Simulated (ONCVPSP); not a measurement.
## Ac, ONCV: configuration errors across variants

* Element: Ac (Z = 89)
* Generator: ONCVPSP 4.0.1
* Type: optimised norm-conserving Vanderbilt (ONCV)
* Functional: PBE
* Relativity: scalar-relativistic
* Frozen core: [Xe] 4f14 5d10
* Valence charge: 11
* Reference configuration: 6s2 6p6 6d1 7s1.75 7p0.25
* Partial waves: 6s+7s: rc 2.95 bohr, ncon 4, nbas 8, qcut 4 1/bohr, 2 projectors; 6p+7p: rc 3.35 bohr, ncon 5, nbas 9, qcut 4.8 1/bohr, 2 projectors; 6d: rc 4.00 bohr, ncon 4, nbas 9, qcut 4.3 1/bohr, 2 projectors, debl 1.2 Ha; f scattering state at 0.1 Ha: rc 3.45 bohr, ncon 4, nbas 7, qcut 3.8 1/bohr, 2 projectors, debl 3.8 Ha
* Local potential: polynomial inside 2.55 bohr (lpopt 5, dvloc0 0 Ha)
* Core correction: polynomial model core, fcfact 0.65

In the f channel the program set the typed energies aside and used -0.010, 3.790 Ha.

All-electron excitation energies from the reference (eV): (1) 6s2 6p6 6d1 7s2 7p0 -0.695; (2) 6s2 6p6 6d1 7s1 7p0 5.565; (3) 6s2 6p6 6d1 7s0 7p0 16.815; (4) 6s2 6p6 6d0 7s2 7p1 0.727.

3 further variants failed, have other tests or another functional or relativity, and are left out.

A true bound ghost makes a file unfit for plane-wave use even where its test errors are small: the radial tests pick states by their node count and pass the ghost by.

Errors AE − PS in meV (a dash: test not solved or not reliable):

```csv
change,(1),(2),(3),(4),bound ghosts,GHOST(+) flags above zero
base,0.0,-2.8,-13,-4.8,none,none
f: qcut 2.7,0.0,-2.8,-13,-4.8,none,f
"f: rc 2.4; local potential polynomial inside 2.40 bohr (lpopt 5, dvloc0 0 Ha)",0.0,-2.8,-13,-4.7,none,s
"local potential polynomial inside 2.35 bohr (lpopt 5, dvloc0 6 Ha)",0.0,-2.9,-13,-5.6,"s, p",p
```

**Question.** Give the same row for: s: rc 4.06.

**Answer.** -0.1, -3.0, -18, -4.0; bound ghosts: none; GHOST(+) flags above zero: none.

Time and hardware: 5 timed runs behind this needed 5.8 to 6.5 s of wall time each (median 6 s), on one thread (processor not recorded).
